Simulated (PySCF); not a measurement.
Isomers of C5H9NSSi.

All values: PBE0/pcSseg-1 (PySCF) at GFN2-xTB geometries, gas phase, one conformer each.

(1) Rank by the lowest IAO charge on any atom, highest value first.
A. `[CH3:1][S:2][c:3]1[cH:4][cH:5][n:6]([SiH3:7])[cH:8]1` with C1–S2–C3–C4 171°
B. `[CH3:1][NH:2][SiH2:3][c:4]1[cH:5][cH:6][cH:7][s:8]1` with C1–N2–Si3–C4 -178°, N2–Si3–C4–C5 23°
C. `[CH3:1][SiH2:2]/[CH:3]=[C:4](\[C:5]#[N:6])[S:7][CH3:8]` with C1–Si2–C3–C4 75°, C3–C4–S7–C8 -177°
D. `[CH3:1][NH:2][c:3]1[cH:4][cH:5][s:6][c:7]1[SiH3:8]` with C1–N2–C3–C4 28°

(2) Rank by dipole moment, highest first.
A. `[CH3:1][NH:2][c:3]1[cH:4][cH:5][s:6][c:7]1[SiH3:8]` with C1–N2–C3–C4 28°
B. `[CH3:1][S:2][c:3]1[cH:4][cH:5][n:6]([SiH3:7])[cH:8]1` with C1–S2–C3–C4 171°
C. `[CH3:1][NH:2][SiH2:3][c:4]1[cH:5][cH:6][cH:7][s:8]1` with C1–N2–Si3–C4 -178°, N2–Si3–C4–C5 23°
D. `[CH3:1][SiH2:2]/[CH:3]=[C:4](\[C:5]#[N:6])[S:7][CH3:8]` with C1–Si2–C3–C4 75°, C3–C4–S7–C8 -177°

(3) Rank by the lowest Hirshfeld charge on any atom, highest value first.
A. `[CH3:1][SiH2:2]/[CH:3]=[C:4](\[C:5]#[N:6])[S:7][CH3:8]` with C1–Si2–C3–C4 75°, C3–C4–S7–C8 -177°
B. `[CH3:1][NH:2][c:3]1[cH:4][cH:5][s:6][c:7]1[SiH3:8]` with C1–N2–C3–C4 28°
C. `[CH3:1][NH:2][SiH2:3][c:4]1[cH:5][cH:6][cH:7][s:8]1` with C1–N2–Si3–C4 -178°, N2–Si3–C4–C5 23°
D. `[CH3:1][S:2][c:3]1[cH:4][cH:5][n:6]([SiH3:7])[cH:8]1` with C1–S2–C3–C4 171°

## Answers

(1) A (-0.506 e), D (-0.521 e), B (-0.677 e), C (-0.714 e).

(2) B (2.82 D), A (2.12 D), D (1.89 D), C (1.45 D).

(3) D (-0.118 e), B (-0.171 e), A (-0.210 e), C (-0.243 e).

All values together:

```
             SMILES  μ (D)  HOMO (eV)  LUMO (eV)  lowest IAO charge (e)  highest IAO charge (e)  lowest Hirshfeld charge (e)  highest Hirshfeld charge (e)
  CSc1ccn([SiH3])c1   2.82      -5.59       0.18             -0.506 (C)             +0.760 (Si)                   -0.118 (C)                   +0.386 (Si)
C[SiH2]/C=C(\C#N)SC   1.89      -6.74      -1.82             -0.714 (C)             +0.770 (Si)                   -0.210 (C)                   +0.347 (Si)
    CNc1ccsc1[SiH3]   2.12      -5.71      -0.44             -0.521 (C)             +0.594 (Si)                   -0.171 (C)                   +0.285 (Si)
    CN[SiH2]c1cccs1   1.45      -6.79      -0.65             -0.677 (N)             +0.903 (Si)                   -0.243 (N)                   +0.347 (Si)
```

Conformers: `[CH3:1][S:2][c:3]1[cH:4][cH:5][n:6]([SiH3:7])[cH:8]1` with C1–S2–C3–C4 171°; `[CH3:1][SiH2:2]/[CH:3]=[C:4](\[C:5]#[N:6])[S:7][CH3:8]` with C1–Si2–C3–C4 75°, C3–C4–S7–C8 -177°; `[CH3:1][NH:2][c:3]1[cH:4][cH:5][s:6][c:7]1[SiH3:8]` with C1–N2–C3–C4 28°; `[CH3:1][NH:2][SiH2:3][c:4]1[cH:5][cH:6][cH:7][s:8]1` with C1–N2–Si3–C4 -178°, N2–Si3–C4–C5 23°.

Cost: 4 timed runs behind this (PBE0/pcSseg-1 NMR shielding; inputs of 17 atoms) took 40 to 70 s of wall time each, on one thread of Arm Neoverse N1 or Arm Neoverse V1. The hosts were shared, so the times are rough.
